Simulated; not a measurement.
Er V, configuration [Kr] 4d10 4f10 5s1.5 5p6 6p0.5 (fractional occupations, a model configuration). All-electron calculation, Dirac Kohn-Sham, PBE, spin-unpolarised, spherical densities, finite nucleus; open shells fill j = l - 1/2 first; Fermi nuclear charge, rms radius 5.2516 fm. Program: a radial shooting solver on a logarithmic mesh with Libxc functionals.

Spin-orbit splittings of the eigenvalues, e(l+1/2) - e(l-1/2), with zeta = 2 splitting/(2l+1) and mean radii in bohr:

| shell | occ. | splitting (eV) | zeta (eV) | <r> j=l-1/2 | <r> j=l+1/2 |
|---|---|---|---|---|---|
| 2p | 6 | 916.7 | 611.2 | 0.07147 | 0.07875 |
| 3p | 6 | 192.5 | 128.3 | 0.2146 | 0.2283 |
| 3d | 10 | 42.06 | 16.82 | 0.2013 | 0.2055 |
| 4p | 6 | 43.60 | 29.07 | 0.5158 | 0.5467 |
| 4d | 10 | 7.980 | 3.192 | 0.5733 | 0.5841 |
| 4f | 10 | 1.237 | 0.3535 | 0.7178 | 0.7271 |
| 5p | 6 | 6.598 | 4.399 | 1.312 | 1.394 |
| 6p | 0.5 | 1.336 | 0.8907 | 3.032 | 3.170 |

Time and hardware: the calculation behind this took 0.16 s of wall time on one thread (processor not recorded).
